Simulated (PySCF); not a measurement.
A GIAO shielding run with PySCF (density fitting, non-relativistic, gas phase) on SMILES CCCNN(C)C, C5H14N2:

```
$ OMP_NUM_THREADS=1 python probes_run.py task.json out

{"job": {"kind": "nmr", "xc": "PBE0", "basis": "pcSseg-1"}, "charge": 0, "multiplicity": 1}
C     -3.275742    -0.318588     0.242963
C     -2.021453     0.534228     0.107214
C     -0.770436    -0.325622    -0.049960
N      0.387164     0.524666    -0.242805
N      1.558434    -0.198339    -0.566636
C      2.418422     0.634390    -1.382810
C      2.258068    -0.715953     0.594430
H     -3.203777    -0.967646     1.113147
H     -4.154916     0.310954     0.357410
H     -3.409549    -0.941601    -0.638156
H     -2.107145     1.189005    -0.760783
H     -1.912365     1.167281     0.991621
H     -0.679627    -0.995021     0.823074
H     -0.851341    -0.950355    -0.942642
H      0.529137     1.128231     0.573847
H      2.827233     1.493197    -0.829061
H      3.243670     0.029689    -1.753970
H      1.835268     1.002966    -2.223047
H      3.098086    -1.321261     0.259987
H      2.637568     0.086543     1.249281
H      1.584380    -1.349822     1.169709
```

Hardware: 1 thread of an Arm Neoverse V1, shared host. The job also computes population analyses, field gradients.

Task: How large is the calculation?

Result: 58 electrons, 189 basis functions and 967 auxiliary functions.

Task: How long does it take, and how much memory does it need?

Result: 27 s of wall time, with 12 SCF cycles and 4 response iterations; peak memory 0.84 GiB. Times on a shared host scatter by some tens of per cent.
